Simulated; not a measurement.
Species: Th XLIV. Configuration: [Kr] 4d10 4f1. Calculated with a radial shooting solver on a logarithmic mesh with Libxc functionals: scalar-relativistic Kohn-Sham, SCAN, spin-polarised, spherical densities, finite nucleus; open shells are filled with parallel spins first (spin-orbit coupling, left out, can overturn this in heavy ions); meta-GGA in the generalised Kohn-Sham scheme; Fermi nuclear charge, rms radius 5.7848 fm.

Normalised radial functions P(r) = r R(r), r in bohr:

| r | 4d up | 4d down |
|---|---|---|
| 0.0008982 | 0.0000 | 0.0000 |
| 0.001287 | 0.0001 | 0.0001 |
| 0.001845 | 0.0003 | 0.0003 |
| 0.002645 | 0.0008 | 0.0008 |
| 0.003791 | 0.0020 | 0.0020 |
| 0.005434 | 0.0052 | 0.0052 |
| 0.007788 | 0.0132 | 0.0132 |
| 0.01116 | 0.0329 | 0.0329 |
| 0.016 | 0.0795 | 0.0794 |
| 0.02293 | 0.1818 | 0.1816 |
| 0.03287 | 0.3832 | 0.3827 |
| 0.04712 | 0.7135 | 0.7126 |
| 0.06753 | 1.1010 | 1.0996 |
| 0.0968 | 1.2352 | 1.2334 |
| 0.1387 | 0.6290 | 0.6275 |
| 0.1989 | -0.7735 | -0.7733 |
| 0.285 | -1.9133 | -1.9123 |
| 0.4086 | -1.6329 | -1.6336 |
| 0.5856 | -0.5954 | -0.5967 |
| 0.8394 | -0.0753 | -0.0757 |

4d up: eigenvalue -2313.2 eV, 1 radial node at r = 0.166 bohr, <r> = 0.331 bohr, 90 % of the charge inside 0.483 bohr. 4d down: eigenvalue -2310.2 eV, 1 radial node at r = 0.166 bohr, <r> = 0.332 bohr, 90 % of the charge inside 0.483 bohr.

Empty levels of this run are not shown, since the potential may be unsettled where no density lies.

The run behind this needed 0.26 s of wall time on one thread (processor not recorded).
